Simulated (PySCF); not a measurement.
## Ionisation energy (adiabatic, 0 K with zero-point energy, eV)

These are calculated values, ωB97X-D3(BJ)/ma-def2-TZVP in PySCF (grid level 2) at geometries from PBE0-D3(BJ)/def2-SVP. Zero-point energies come from unscaled PBE0-D3(BJ)/def2-SVP harmonic frequencies.

```
                                       molecule  value
                                   CCNC (C3H9N)   8.05
trimethylphosphine sulfide, CP(C)(C)=S (C3H9PS)   8.13
              dimethyl disulfide, CSSC (C2H6S2)   8.25
                              CC1(C)CN1 (C4H9N)   8.70
              1,3,5-trioxane, C1OCOCO1 (C3H6O3)   9.74
       fluorochloroethylene, C=C(F)Cl (C2H2ClF)   9.84
                               COCCCl (C3H7ClO)   9.86
        trans-crotononitrile, C/C=C/C#N (C4H5N)   9.96
                      [SiH3]C#C[SiH3] (C2H6Si2)  10.01
                3-bromopropyne, C#CCBr (C3H3Br)  10.41
    tribromofluoromethane, FC(Br)(Br)Br (CBr3F)  10.74
             nitrogen trifluoride, FN(F)F (F3N)  12.46
```

Gas phase, one low conformer a species, no spin-orbit coupling; the best conformer of a species may have been missed, which can turn small differences round.

Time and hardware: 12 timed runs behind this (inputs of 4 to 14 atoms) took 64 s to 29 min of wall time each (median 8.4 min), on one thread of various AMD EPYC, Arm Neoverse and Intel Xeon processors. The hosts were shared, so the times are rough.
